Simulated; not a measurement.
Consider the substitution at a C–In bond: `C[O][In]([CH3])[O]C` + `CC(F)S` → `CSC(C)F` + `C[O][InH][O]C`.

Computed with an electronic-structure code on PBE0-D4/def2-TZVP structures; ΔE is electronic, products minus reactants. CCSD(T)/CBS adds triple-zeta CCSD(T) − MP2 to the extrapolated MP2 energy (def2 sets, frozen cores). DFT in def2-TZVPP. Elements past krypton have def2 core potentials. For In outer-core shells are correlated without core-valence functions, which leaves a few kJ/mol of doubt a bond. Each species was taken in one conformer, which may not be the lowest.

`C[O][In]([CH3])[O]C`:

```xyz
15

C     1.918   -1.263   -0.334
O     1.164   -0.915    0.793
In   -0.472    0.213    0.826
C    -1.489    0.675    2.629
O    -1.082    0.876   -0.945
C    -0.489    0.613   -2.185
H     2.677   -1.997   -0.037
H     2.447   -0.404   -0.769
H     1.318   -1.718   -1.132
H    -2.538    0.397    2.534
H    -1.034    0.130    3.455
H    -1.423    1.747    2.816
H     0.583    0.852   -2.211
H    -0.600   -0.436   -2.492
H    -0.979    1.230   -2.947
```

`CC(F)S`:

```xyz
9

C     0.530    0.151    0.755
C     0.092   -0.356   -0.594
F    -0.318   -1.671   -0.461
S    -1.185    0.640   -1.380
H     0.920    1.165    0.671
H    -0.312    0.152    1.450
H     1.310   -0.500    1.157
H     0.919   -0.352   -1.310
H    -1.957    0.772   -0.288
```

`CSC(C)F`:

Cartesian coordinates in Å:
```
C -0.248 -1.794 0.158
S 1.237 -0.841 0.507
C 0.597 0.836 0.518
C -0.168 1.252 -0.712
F -0.215 1.047 1.624
H -1.046 -1.528 0.852
H -0.583 -1.675 -0.872
H 0.019 -2.838 0.320
H 1.491 1.453 0.653
H -1.067 0.647 -0.834
H 0.456 1.144 -1.599
H -0.473 2.297 -0.616
```

`C[O][InH][O]C`:

```xyz
12

C     0.681    0.471   -2.313
O    -0.358   -0.451   -2.086
In   -0.968   -0.910   -0.274
O     0.108    0.173    0.987
C    -0.026    0.137    2.380
H     1.554   -0.040   -2.738
H     1.007    0.995   -1.407
H     0.349    1.223   -3.039
H    -2.186   -2.007    0.143
H     0.911   -0.193    2.846
H    -0.821   -0.536    2.737
H    -0.253    1.139    2.765
```

| species | PBE energy (Eh) |
| --- | --- |
| `C[O][In]([CH3])[O]C` | -460.10189 |
| `CC(F)S` | -576.96535 |
| `CSC(C)F` | -616.23523 |
| `C[O][InH][O]C` | -420.82024 |

Question: Work out ΔE.

Answer: ΔE = (-616.23523) + (-420.82024) − (-460.10189) − (-576.96535) = 0.01177 Eh = +30.9 kJ/mol. CCSD(T)/CBS gives +36.0 kJ/mol.

Largest T1 diagnostic among the species: 0.017.

In def2-TZVPP, CCSD(T) changes the Hartree–Fock value by +7.0 kJ/mol (the triples alone add +0.1 kJ/mol) and MP2 changes it by +9.6 kJ/mol.

Wall times of runs on species here (9 to 15 atoms): PBE0-D4/def2-TZVPP single point (4 runs), 2.6 to 7 s each on 2 to 4 threads, plus one NVIDIA H100 GPU for one of the runs; PBE0-D4/def2-TZVP relaxation (4 runs), 23 s to 2.6 min each on 2 to 4 threads, plus one NVIDIA H100 GPU for one of the runs; CCSD(T)/def2-TZVPP single point (4 runs), 27 s to 6.9 min each on 2 to 4 threads, plus one NVIDIA H100 GPU for one of the runs; PBE0-D4/def2-TZVP vibrational analysis (3 runs), 3.9 to 5.5 min each on 2 to 4 threads, plus one NVIDIA H100 GPU for one of the runs. They ran on various AMD EPYC, Arm Neoverse and Intel Xeon processors. The hosts and some GPUs were shared with other jobs. The program was a development build.
